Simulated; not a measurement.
Og, 118 electrons, occupied as [Rn] 5f14 6d9 7s2 7p6 7d1 (a chosen configuration; the ground configuration is not known).

All-electron calculation, scalar-relativistic Kohn-Sham, LDA (Slater exchange, VWN5 correlation), spin-polarised, spherical densities, finite nucleus; open shells are filled with parallel spins first (spin-orbit coupling, left out, can overturn this in heavy ions); Fermi nuclear charge, rms radius 6.14 fm (estimated from 0.836 A^(1/3) + 0.57 fm). Program: a radial shooting solver on a logarithmic mesh with Libxc functionals.

Energy parts (Ry):
total: -108259.5272
kinetic: 150985.6399
electron-nucleus: -295363.2732
Hartree: 37578.6118
exchange-correlation: -1460.5057

Orbitals (lengths in bohr, moments of r in powers of bohr):
orbital,occ.,eigenvalue (Ry),<r^4>
1s up,1,-16356.22,4.372e-08
1s down,1,-16356.22,4.372e-08
2s up,1,-3425.094,5.104e-06
2s down,1,-3425.089,5.104e-06
2p up,3,-2465.270,7.052e-06
2p down,3,-2465.265,7.052e-06
3s up,1,-931.4360,0.0001848
3s down,1,-931.4331,0.0001848
3p up,3,-677.3631,0.0003035
3p down,3,-677.3602,0.0003035
3d up,5,-540.2475,0.0002504
3d down,5,-540.2435,0.0002504
4s up,1,-274.8191,0.003425
4s down,1,-274.8144,0.003425
4p up,3,-192.8148,0.006034
4p down,3,-192.8105,0.006033
4d up,5,-140.8293,0.007380
4d down,5,-140.8243,0.007380
4f up,7,-94.76316,0.006476
4f down,7,-94.75846,0.006475
5s up,1,-76.60998,0.04728
5s down,1,-76.60104,0.04728
5p up,3,-48.82879,0.09181
5p down,3,-48.82008,0.09179
5d up,5,-29.46078,0.1517
5d down,5,-29.45121,0.1516
5f up,7,-12.07228,0.2927
5f down,7,-12.05861,0.2918
6s up,1,-17.00634,0.7027
6s down,1,-16.97902,0.7009
6p up,3,-8.89896,1.717
6p down,3,-8.85578,1.715
6d up,5,-3.24944,5.125
6d down,4,-3.20292,5.167
7s up,1,-2.51991,16.49
7s down,1,-2.48874,16.66
7p up,3,-0.85103,77.07
7p down,3,-0.83302,76.60
7d up,1,-0.05631,6018
7d down,0,-0.03588,10160

The highest occupied level is 7d up at -0.766 eV. The spin density at the nucleus is -12.51 e/bohr^3 (1s -1.56, 2s -8.30, 3s 3.29, 4s 3.28, 5s -2.24, 6s -67.21, 7s 60.23). The electron density at the nucleus is 7.147e+07 e/bohr^3 (large components only). The density falls to 0.001 e/bohr^3 at r = 4.85 bohr.

Cost: the calculation behind this took 0.54 s of wall time on one thread (processor not recorded).
